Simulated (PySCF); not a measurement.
These 2 structures share the formula C4H9CuS (singlet state). Method used: PBE0-D3(BJ)/def2-SVP geometry optimisation, gas phase (PySCF). One conformer each; no zero-point energy, no entropy. No frequencies were run at this level. Point groups hold within 0.08 Å.

Problem. Rank from lowest to highest electronic energy at this level (kJ/mol).
A. Cu(SMe2)(vinyl), `C=[CH][Cu]<-[S](C)C`
B. Cu(THT)H, `[H][Cu]<-[S]1CCCC1`

Solution. B (0.0), A (97.0).

```
             SMILES       E (Eh)  E rel (kJ/mol)  dipole (D)  point group       A, B, C (MHz)
 [H][Cu]<-[S]1CCCC1  -2195.51782             0.0        6.33           C1    3574, 1251, 1216
C=[CH][Cu]<-[S](C)C  -2195.48088            97.0        6.76            –  5509, 935.7, 874.4
```

Problem. How do the relative energies change in single points at B3LYP/pcSseg-1 (pcSseg-2 on Cu) (no added dispersion term) on the same geometries?

Solution. 
```json
{"SMILES": "[H][Cu]<-[S]1CCCC1", "PBE0-D3(BJ)/def2-SVP (kJ/mol)": "0.0", "B3LYP/pcSseg-1 (pcSseg-2 on Cu) (kJ/mol)": "0.0", "shift": "0.0"}
{"SMILES": "C=[CH][Cu]<-[S](C)C", "PBE0-D3(BJ)/def2-SVP (kJ/mol)": "97.0", "B3LYP/pcSseg-1 (pcSseg-2 on Cu) (kJ/mol)": "54.2", "shift": "-42.8"}
```

Each column counts from its own lowest isomer. The order is unchanged; the largest shift is 42.8 kJ/mol.

Wall times with 15 atoms in the input: B3LYP/pcSseg-1 Cu:pcSseg-2 NMR shielding (2 runs), 35 to 41 s each; PBE0-D3(BJ)/def2-SVP geometry optimisation (2 runs), 98 s to 2.1 min each. They ran on one thread of Arm Neoverse V1 or Intel Xeon Platinum 8259CL. The times give a sense of scale, and aren't a controlled comparison. The hosts were shared with other jobs, which can slow a run.
